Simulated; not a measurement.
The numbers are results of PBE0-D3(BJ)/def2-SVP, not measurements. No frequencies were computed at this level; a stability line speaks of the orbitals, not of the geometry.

Input:
```yaml
crystal:
  periodic: [false, false, false]
  atoms:
    - { symbol: C, position_ang: [-1.445125, -0.217814, 0.011138] }
    - { symbol: Si, position_ang: [-0.197899, 1.216205, -0.301426] }
    - { symbol: C, position_ang: [1.434645, 0.28406, 0.117533] }
    - { symbol: H, position_ang: [-1.192946, -1.106922, -0.567774] }
    - { symbol: H, position_ang: [-1.45609, -0.505663, 1.062808] }
    - { symbol: H, position_ang: [-2.461702, 0.065487, -0.255236] }
    - { symbol: H, position_ang: [2.303224, 0.935681, 0.043063] }
    - { symbol: H, position_ang: [1.598581, -0.552277, -0.563003] }
    - { symbol: H, position_ang: [1.417314, -0.118755, 1.130972] }
basis:
  gaussian: { orbitals: def2-svp }
hamiltonian:
  xc: pbe0
  dispersion: d3bj
relax:
  max_steps: 150
```

Output:

```
WARN dft: RAYON_NUM_THREADS=6 ignored (pool sized by the plan → 6); use --threads N
Functional definition: PBE0
827 factors; integrals over basis functions are off by at most 4.1e-4 eV
mean field evaluation 1: about -10029.6905 eV, gradient 5.8e1 eV
mean field evaluation 2: about -10025.9297 eV, gradient 6.6e1 eV
mean field evaluation 4: about -10037.9721 eV, gradient 8.9e-1 eV
mean field evaluation 8: about -10037.9728 eV, gradient 6.6e-3 eV
mean field -10037.97280886 eV, -368.8886967433 hartree, gradient 6.7e-5 eV, S^2 0.000000; 0 other end points of the search recorded, 0 dependent functions left out
reference -10037.97283376 eV, -368.8886976583 hartree; 16, 16 occupied and 60, 60 virtual orbitals, 827 factors
relax step   1: F+E_penalty+E_count = -10038.11347856 eV  Δ(F+E_penalty+E_count) = +0.000e0 eV  max|allowed force component| = 5.952e-1 eV/Å  Δτ_max = 0.0000 Å  (23 SCF iters, accepted)
these checks for a lower state are left out or cut short: starts, cluster_reference, orbital_swaps, neighbouring_geometries, increment
827 factors; integrals over basis functions are off by at most 4.1e-4 eV
mean field evaluation 16: about -10038.0032 eV, gradient 2.4e-2 eV
mean field -10038.00322396 eV, -368.8898144775 hartree, gradient 1.8e-5 eV, S^2 0.000000; 0 other end points of the search recorded, 0 dependent functions left out
reference -10038.00324866 eV, -368.8898153852 hartree; 16, 16 occupied and 60, 60 virtual orbitals, 827 factors
relax step   2: F+E_penalty+E_count = -10038.14504735 eV  Δ(F+E_penalty+E_count) = -3.157e-2 eV  max|allowed force component| = 2.515e-1 eV/Å  Δτ_max = 0.0643 Å  (22 SCF iters, accepted)
these checks for a lower state are left out or cut short: starts, cluster_reference, orbital_swaps, neighbouring_geometries, increment
827 factors; integrals over basis functions are off by at most 4.1e-4 eV
mean field -10038.00567642 eV, -368.8899046037 hartree, gradient 1.4e-5 eV, S^2 0.000000; 0 other end points of the search recorded, 0 dependent functions left out
reference -10038.00570107 eV, -368.8899055095 hartree; 16, 16 occupied and 60, 60 virtual orbitals, 827 factors
relax step   3: F+E_penalty+E_count = -10038.14755281 eV  Δ(F+E_penalty+E_count) = -2.505e-3 eV  max|allowed force component| = 5.721e-2 eV/Å  Δτ_max = 0.0174 Å  (23 SCF iters, accepted)
these checks for a lower state are left out or cut short: starts, cluster_reference, orbital_swaps, neighbouring_geometries, increment
827 factors; integrals over basis functions are off by at most 4.0e-4 eV
mean field -10038.00641289 eV, -368.8899316687 hartree, gradient 1.2e-5 eV, S^2 0.000000; 0 other end points of the search recorded, 0 dependent functions left out
reference -10038.00643753 eV, -368.8899325740 hartree; 16, 16 occupied and 60, 60 virtual orbitals, 827 factors
relax step   4: F+E_penalty+E_count = -10038.14851427 eV  Δ(F+E_penalty+E_count) = -9.615e-4 eV  max|allowed force component| = 1.292e-2 eV/Å  Δτ_max = 0.0113 Å  (23 SCF iters, accepted)
these checks for a lower state are left out or cut short: starts, cluster_reference, orbital_swaps, neighbouring_geometries, increment
827 factors; integrals over basis functions are off by at most 4.0e-4 eV
mean field evaluation 32: about -10038.0066 eV, gradient 8.5e-6 eV
mean field -10038.00660655 eV, -368.8899387854 hartree, gradient 1.2e-5 eV, S^2 0.000000; 0 other end points of the search recorded, 0 dependent functions left out
reference -10038.00663119 eV, -368.8899396911 hartree; 16, 16 occupied and 60, 60 virtual orbitals, 827 factors
relax step   5: F+E_penalty+E_count = -10038.14866854 eV  Δ(F+E_penalty+E_count) = -1.543e-4 eV  max|allowed force component| = 1.374e-2 eV/Å  Δτ_max = 0.0110 Å  (22 SCF iters, accepted)
these checks for a lower state are left out or cut short: starts, cluster_reference, orbital_swaps, neighbouring_geometries, increment
827 factors; integrals over basis functions are off by at most 4.0e-4 eV
mean field -10038.00005172 eV, -368.8896979000 hartree, gradient 1.8e-5 eV, S^2 0.000000; 0 other end points of the search recorded, 0 dependent functions left out
reference -10038.00007635 eV, -368.8896988052 hartree; 16, 16 occupied and 60, 60 virtual orbitals, 827 factors
relax step   6: F+E_penalty+E_count = -10038.14158223 eV  Δ(F+E_penalty+E_count) = +7.086e-3 eV  max|allowed force component| = 3.744e-1 eV/Å  Δτ_max = 0.1918 Å  (24 SCF iters, rejected (line search))
these checks for a lower state are left out or cut short: starts, cluster_reference, orbital_swaps, neighbouring_geometries, increment
827 factors; integrals over basis functions are off by at most 4.0e-4 eV
mean field -10038.00667741 eV, -368.8899413895 hartree, gradient 1.2e-5 eV, S^2 0.000000; 0 other end points of the search recorded, 0 dependent functions left out
reference -10038.00670205 eV, -368.8899422952 hartree; 16, 16 occupied and 60, 60 virtual orbitals, 827 factors
relax step   7: F+E_penalty+E_count = -10038.14874206 eV  Δ(F+E_penalty+E_count) = -7.351e-5 eV  max|allowed force component| = 1.925e-2 eV/Å  Δτ_max = 0.0094 Å  (23 SCF iters, accepted)
these checks for a lower state are left out or cut short: starts, cluster_reference, orbital_swaps, neighbouring_geometries, increment
827 factors; integrals over basis functions are off by at most 4.0e-4 eV
mean field -10038.00762606 eV, -368.8899762516 hartree, gradient 1.4e-5 eV, S^2 0.000000; 0 other end points of the search recorded, 0 dependent functions left out
reference -10038.00765073 eV, -368.8899771584 hartree; 16, 16 occupied and 60, 60 virtual orbitals, 827 factors
relax step   8: F+E_penalty+E_count = -10038.14963832 eV  Δ(F+E_penalty+E_count) = -8.963e-4 eV  max|allowed force component| = 1.059e-2 eV/Å  Δτ_max = 0.0488 Å  (22 SCF iters, accepted)
these checks for a lower state are left out or cut short: starts, cluster_reference, orbital_swaps, neighbouring_geometries, increment
827 factors; integrals over basis functions are off by at most 4.0e-4 eV
mean field -10038.00906137 eV, -368.8900289984 hartree, gradient 1.7e-5 eV, S^2 0.000000; 0 other end points of the search recorded, 0 dependent functions left out
reference -10038.00908605 eV, -368.8900299055 hartree; 16, 16 occupied and 60, 60 virtual orbitals, 827 factors
relax step   9: F+E_penalty+E_count = -10038.15096221 eV  Δ(F+E_penalty+E_count) = -1.324e-3 eV  max|allowed force component| = 1.033e-1 eV/Å  Δτ_max = 0.0864 Å  (22 SCF iters, accepted)
these checks for a lower state are left out or cut short: starts, cluster_reference, orbital_swaps, neighbouring_geometries, increment
827 factors; integrals over basis functions are off by at most 4.0e-4 eV
mean field -10038.00992848 eV, -368.8900608642 hartree, gradient 2.2e-5 eV, S^2 0.000000; 0 other end points of the search recorded, 0 dependent functions left out
reference -10038.00995311 eV, -368.8900617691 hartree; 16, 16 occupied and 60, 60 virtual orbitals, 827 factors
relax step  10: F+E_penalty+E_count = -10038.15175327 eV  Δ(F+E_penalty+E_count) = -7.911e-4 eV  max|allowed force component| = 1.188e-1 eV/Å  Δτ_max = 0.0551 Å  (21 SCF iters, accepted)
these checks for a lower state are left out or cut short: starts, cluster_reference, orbital_swaps, neighbouring_geometries, increment
827 factors; integrals over basis functions are off by at most 4.0e-4 eV
mean field evaluation 64: about -10038.0111 eV, gradient 1.1e-5 eV
mean field -10038.01112174 eV, -368.8901047158 hartree, gradient 1.3e-5 eV, S^2 0.000000; 0 other end points of the search recorded, 0 dependent functions left out
reference -10038.01114633 eV, -368.8901056191 hartree; 16, 16 occupied and 60, 60 virtual orbitals, 827 factors
relax step  11: F+E_penalty+E_count = -10038.15304655 eV  Δ(F+E_penalty+E_count) = -1.293e-3 eV  max|allowed force component| = 5.098e-2 eV/Å  Δτ_max = 0.0243 Å  (22 SCF iters, accepted)
these checks for a lower state are left out or cut short: starts, cluster_reference, orbital_swaps, neighbouring_geometries, increment
827 factors; integrals over basis functions are off by at most 4.0e-4 eV
mean field -10038.01196831 eV, -368.8901358264 hartree, gradient 1.1e-5 eV, S^2 0.000000; 0 other end points of the search recorded, 0 dependent functions left out
reference -10038.01199284 eV, -368.8901367278 hartree; 16, 16 occupied and 60, 60 virtual orbitals, 827 factors
relax step  12: F+E_penalty+E_count = -10038.15387514 eV  Δ(F+E_penalty+E_count) = -8.286e-4 eV  max|allowed force component| = 4.614e-3 eV/Å  Δτ_max = 0.0339 Å  (23 SCF iters, accepted)
these checks for a lower state are left out or cut short: starts, cluster_reference, orbital_swaps, neighbouring_geometries, increment
827 factors; integrals over basis functions are off by at most 4.0e-4 eV
mean field -10038.01241882 eV, -368.8901523824 hartree, gradient 2.5e-5 eV, S^2 0.000000; 0 other end points of the search recorded, 0 dependent functions left out
reference -10038.01244323 eV, -368.8901532795 hartree; 16, 16 occupied and 60, 60 virtual orbitals, 827 factors
relax step  13: F+E_penalty+E_count = -10038.15427962 eV  Δ(F+E_penalty+E_count) = -4.045e-4 eV  max|allowed force component| = 3.508e-2 eV/Å  Δτ_max = 0.0608 Å  (22 SCF iters, accepted)
these checks for a lower state are left out or cut short: starts, cluster_reference, orbital_swaps, neighbouring_geometries, increment
827 factors; integrals over basis functions are off by at most 4.0e-4 eV
mean field -10038.01258724 eV, -368.8901585719 hartree, gradient 1.2e-5 eV, S^2 0.000000; 0 other end points of the search recorded, 0 dependent functions left out
reference -10038.01261164 eV, -368.8901594683 hartree; 16, 16 occupied and 60, 60 virtual orbitals, 827 factors
relax step  14: F+E_penalty+E_count = -10038.15434165 eV  Δ(F+E_penalty+E_count) = -6.204e-5 eV  max|allowed force component| = 3.203e-2 eV/Å  Δτ_max = 0.0202 Å  (22 SCF iters, accepted)
these checks for a lower state are left out or cut short: starts, cluster_reference, orbital_swaps, neighbouring_geometries, increment
827 factors; integrals over basis functions are off by at most 4.0e-4 eV
mean field -10038.01260427 eV, -368.8901591975 hartree, gradient 2.3e-5 eV, S^2 0.000000; 0 other end points of the search recorded, 0 dependent functions left out
reference -10038.01262867 eV, -368.8901600943 hartree; 16, 16 occupied and 60, 60 virtual orbitals, 827 factors
relax step  15: F+E_penalty+E_count = -10038.15440608 eV  Δ(F+E_penalty+E_count) = -6.443e-5 eV  max|allowed force component| = 6.147e-3 eV/Å  Δτ_max = 0.0087 Å  (20 SCF iters, accepted)
827 factors; integrals over basis functions are off by at most 4.0e-4 eV
mean field evaluation 96: about -10038.0126 eV, gradient 6.2e-3 eV
mean field -10038.01260427 eV, -368.8901591975 hartree, gradient 2.3e-5 eV, S^2 0.000000; 1 other end points of the search recorded, 0 dependent functions left out
reference -10038.01262867 eV, -368.8901600943 hartree; 16, 16 occupied and 60, 60 virtual orbitals, 827 factors
Total energy: -10038.15443048 eV, -368.8953712147 hartree
Atom 0 at    -1.421117    -0.202126     0.031343 Å, force    -0.001131     0.004987    -0.003558 eV/Å
Atom 1 at    -0.197086     1.215124    -0.326970 Å, force     0.000039    -0.006147     0.002630 eV/Å
Atom 2 at     1.408607     0.277736     0.094733 Å, force     0.000541     0.005307    -0.001185 eV/Å
Atom 3 at    -1.055340    -1.201881    -0.258635 Å, force     0.001899    -0.002402    -0.001649 eV/Å
Atom 4 at    -1.534501    -0.220635     1.134603 Å, force     0.000169     0.001127     0.003927 eV/Å
Atom 5 at    -2.423692    -0.038333    -0.391083 Å, force    -0.001132    -0.000201    -0.000365 eV/Å
Atom 6 at     2.277465     0.934915     0.248286 Å, force     0.001532     0.001819     0.000507 eV/Å
Atom 7 at     1.627980    -0.343506    -0.797664 Å, force    -0.000123    -0.002374    -0.004159 eV/Å
Atom 8 at     1.317686    -0.421292     0.943461 Å, force    -0.001796    -0.002116     0.003853 eV/Å
Dipole moment:     0.045552    -0.280012     0.092700 e Å
```

Cost: about 40 core-seconds (a rough figure).
